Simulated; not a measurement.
Zr+, 39 electrons, occupied as [Kr] 4d2 5s1.

Calculated with a radial shooting solver on a logarithmic mesh with Libxc functionals: Dirac Kohn-Sham, PBE, spin-unpolarised, spherical densities, finite nucleus; open shells are shared between the two j in proportion to 2j + 1; Fermi nuclear charge, rms radius 4.2694 fm.

Energy parts (Ry):
total: -7197.30366
kinetic: 7437.69591
electron-nucleus: -17350.36950
Hartree: 2943.21730
exchange-correlation: -227.84736

Orbitals (lengths in bohr, moments of r in powers of bohr):
orbital  occ.  eigenvalue (Ry)     <r^2>   <1/r>  small-component weight
1s1/2       2        -1310.005  0.001853   41.26                2.12e-02
2s1/2       2        -181.9039   0.03111   9.341                4.31e-03
2p1/2       2        -166.5557   0.02360   9.315                4.31e-03
2p3/2       4        -160.2452   0.02498   8.912                4.18e-03
3s1/2       2        -30.22404    0.2409   3.161                1.12e-03
3p1/2       2        -24.51005    0.2414   3.055                1.07e-03
3p3/2       4        -23.50545    0.2525   2.959                1.03e-03
3d3/2       4        -13.43320    0.2456   2.755                9.16e-04
3d5/2       6        -13.24969    0.2493   2.730                9.06e-04
4s1/2       2         -4.49466     1.670   1.119                2.35e-04
4p1/2       2         -2.96472     2.082  0.9960                1.92e-04
4p3/2       4         -2.83440     2.179  0.9696                1.85e-04
4d3/2     0.8         -0.73992     5.489  0.6307                8.48e-05
4d5/2     1.2         -0.72954     5.594  0.6245                8.34e-05
5s1/2       1         -0.73082     13.27  0.3738                3.42e-05

The highest occupied level is 4d5/2 at -9.926 eV. Summed over all electrons, <r^2> = 45.26 bohr^2, which gives a Langevin (diamagnetic) susceptibility term of -35.8 x 10^-6 cm^3/mol. The electron density at the nucleus is 7.474e+04 e/bohr^3.

Timing: the calculation behind this took 0.16 s (wall time) on one thread (processor not recorded).
